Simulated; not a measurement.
Born–Oppenheimer molecular dynamics of CH4B2O (8 atoms, charge 0, multiplicity 1). It starts from a relaxed structure.

Theory: UHF/6-31G.

- ensemble: NVT, Nosé–Hoover chain
- time step: 0.5 fs
- steps asked: 150
- set temperature: 1500 K
- thermostat: time constant 20 fs, chain length 5
- seed: 643607

First frame:

```xyz
8
Properties=species:S:1:pos:R:3
B -0.585 0.694 -0.623
C 0.670 0.316 0.299
B -0.133 -1.071 0.266
O -1.179 -0.594 -0.566
H -1.028 1.614 -1.211
H 0.756 0.819 1.256
H 1.649 0.331 -0.168
H -0.059 -2.166 0.692
```

Question: What does the run give?

Answer: All steps were run.

* steps done: 150
* time covered: 75 fs
* mean temperature over the second half: 1406 K
* spread of the potential energy over the second half: 24.3 meV per atom
* mean potential energy of the second half above the start: 152.2 meV per atom

The conserved energy stayed within 1.9 meV per atom of its start (net change 1.3 meV per atom), so the integration is sound. A run of 0.075 ps of so small a system gives no equilibrium averages. Limits of this set-up: no polarisation functions.

Question: What happens to the structure?

Answer: The same pairs are bonded in the first frame and the last. Pairs count as bonded within 1.25 times the sum of covalent radii (0.12 Å more for H–H). This is one draw of velocities; another would differ in detail.

Question: How do temperature and energy run in time?

Answer: 
```
time (fs)  T (K)  potential energy less start (eV)  conserved less start (meV/atom)
      0.0   1500                             0.000                             0.00
      3.5    784                             0.564                             0.65
      7.0    615                             0.711                             0.47
     10.5    436                             0.875                             0.72
     14.0    966                             0.534                             0.56
     17.5   1219                             0.461                             0.66
     21.0   1334                             0.530                             0.38
     24.5   1164                             0.786                             0.31
     28.0    801                             1.177                             0.97
     31.5   1271                             0.900                             0.44
     35.0   1224                             1.016                             0.80
     38.5    818                             1.397                             1.30
     42.0   1209                             1.131                             0.78
     45.5   1237                             1.170                             1.03
     49.0   1807                             0.784                             0.42
     52.5   1245                             1.275                             1.00
     56.0   1392                             1.208                             0.79
     59.5   1385                             1.274                             1.20
     63.0   1657                             1.136                             1.09
     66.5   1413                             1.384                             1.22
     70.0   1185                             1.623                             1.34
     73.5   2026                             1.037                             0.63
```

Time of the run: 76 s on 1 CPU thread of a shared host.
